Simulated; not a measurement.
Reaction (ligand exchange at the In–Cl bond): `[Cl][In]([Cl])[Cl]` + CH₃SH → `C[S][In]([Cl])[Cl]` + HCl

Program: an electronic-structure code. Geometries: PBE0-D4/def2-TZVP. ΔE: electronic, gas phase. CCSD(T)/CBS adds triple-zeta CCSD(T) − MP2 to the extrapolated MP2 energy (def2 sets, frozen cores). This one scheme is used for every species. DFT in def2-TZVPP. def2 core potentials past Kr. For In outer-core shells are correlated without core-valence functions, which leaves a few kJ/mol of doubt a bond. Each species was taken in one conformer, which may not be the lowest.

**Question.** Is it downhill or uphill in electronic energy at CCSD(T)/CBS, and by how much? (Best estimate.)

**Answer.** The calculation gave: Uphill: ΔE = +3.6 kcal/mol.

**Question.** What do these levels give: revPBE-D4, BLYP, PBE0, CAM-B3LYP, HF/def2-TZVPP, CCSD(T)/def2-TZVPP? (Best estimate.)

**Answer.** Computed: revPBE-D4 2.8, BLYP 5.1, PBE0 4.7, CAM-B3LYP 6.1, HF/def2-TZVPP 9.6, CCSD(T)/def2-TZVPP 3.8 kcal/mol.

Largest T1 diagnostic among the species: 0.013.

From BLYP to BHLYP (50 % exact exchange), in def2-TZVPP and without D4, ΔE moves by +1.8 kcal/mol. At CCSD(T), def2-SVP lies +2.2 kcal/mol from the extrapolated value and def2-TZVPP +0.2 kcal/mol. Leaving LDA and LC-ωPBE aside and taking each functional with its dispersion term where it has one, the values, not all of them listed here, spread over 2.7 kcal/mol, from PBE-D4 to ωB97X-V. LDA lies −1.9 kcal/mol from PBE without D4.

Wall-clock times of runs on species here (2 to 8 atoms): revPBE-D4/def2-TZVPP single point (4 runs), 0.2 to 2.3 s each; PBE0-D4/def2-TZVPP single point (4 runs), 0.2 to 4.4 s each; wB97X-V/def2-TZVPP single point (4 runs), 0.6 to 10 s each; PBE0-D4/def2-TZVP vibrational analysis (4 runs), 1.5 s to 2.8 min each. They ran on 2 to 4 threads of Arm Neoverse V2 or Intel Xeon 6975P-C (where recorded). Some hosts were shared, and the program was a development build.
